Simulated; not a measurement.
Trial structure: GeF3(OH), start shape: trigonal monopyramidal, O at the apex.

```xyz
6

Ge     0.1465     0.0000    -0.6732
O      0.1465     0.0000     1.1415
H     -0.7326     0.0000     1.5515
F      1.8735     0.0000    -0.6732
F     -0.7170     1.4956    -0.6732
F     -0.7170    -1.4956    -0.6732
```
Charge 0, spin multiplicity 1.

The numbers are results of B3LYP (VWN5)/def2-TZVP, restricted, not measurements.

After 9 energy evaluations the energy has fallen by 186.9 kJ/mol and the intended bonds are there, in a shape that is tetrahedral. The end point (Cs): minimum.

Final geometry:
```xyz
6

Ge     0.1363     0.0000    -0.3375
O      0.1470     0.0000     1.4018
H     -0.7317     0.0000     1.8006
F      1.7555     0.0000    -0.8722
F     -0.6536     1.3716    -0.9963
F     -0.6536    -1.3716    -0.9963
```

Bonds are judged by distance (1.2 times the sum of covalent radii, 1.32 for bridging hydrogen, 1.5 where pieces are held stiffly; atoms across a flat four-ring of two O, N, S or halogen bridges, and doubly bridged s-block atoms, are not joined).
